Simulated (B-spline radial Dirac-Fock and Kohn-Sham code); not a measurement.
Ionisation of each subshell: Mt⁹⁵⁺

System: Mt⁹⁵⁺ in the configuration [Ne] 3s2 3p2 (predicted ground configuration); nuclear rms radius 6.0196 fm (A = 277).

Level of theory: Dirac-Fock (average of configuration) total-energy differences with a finite nucleus, the Breit interaction including its frequency dependence, and self-energy and vacuum-polarisation corrections; an atomic code on a B-spline grid. Correlation energy is missing from these numbers. Energies are counted from the vacuum level.

All terms are in eV, carry their sign (relaxation lowers the binding energy) and add up to the binding energy; ⟨r⟩ is the mean radius of the orbital in the initial state.

| subshell | −ε (Koopmans) | relaxation | Breit | self-energy | vacuum polarisation | binding energy | ⟨r⟩ (bohr) |
| --- | --- | --- | --- | --- | --- | --- | --- |
| 1s | 189294.3 | -43.44 | -864.12 | -717.22 | 238.06 | 187907.5 | 0.010 |
| 2s | 46051.1 | -7.38 | -114.77 | -137.54 | 45.61 | 45837.1 | 0.042 |
| 2p1/2 | 45118.2 | -12.07 | -194.19 | -28.71 | 10.51 | 44893.7 | 0.033 |
| 2p3/2 | 35611.0 | -6.24 | -79.63 | -13.92 | -0.95 | 35510.3 | 0.045 |
| 3s | 18313.1 | -0.72 | -29.54 | -36.17 | 12.37 | 18259.0 | 0.106 |
| 3p | 16255.5 | -0.67 | -28.70 | -6.52 | 0.94 | 16220.6 | 0.116 |

For the deepest level, K (1s), the Breit terms make up -0.460 % of the binding energy, QED -0.255 % and orbital relaxation -0.023 %.

Spin-orbit splittings: 2p 9383.4 eV.

Going to the tabulated ground configuration of the next ion removes an electron from M2,3 (3p), computed at 16220.6 eV. NIST lists 17900 ± 400 eV as the ionisation energy of this species (theoretical), +1679.42 eV from the computed value. Where a p, d or f shell is open in either ion the computed value averages over both j values and all terms, while the table refers to the lowest levels; that difference holds spin-orbit splitting (largest in heavy or highly charged ions), term energies where several electrons share open shells, and correlation, and it can reach 10 % or more.
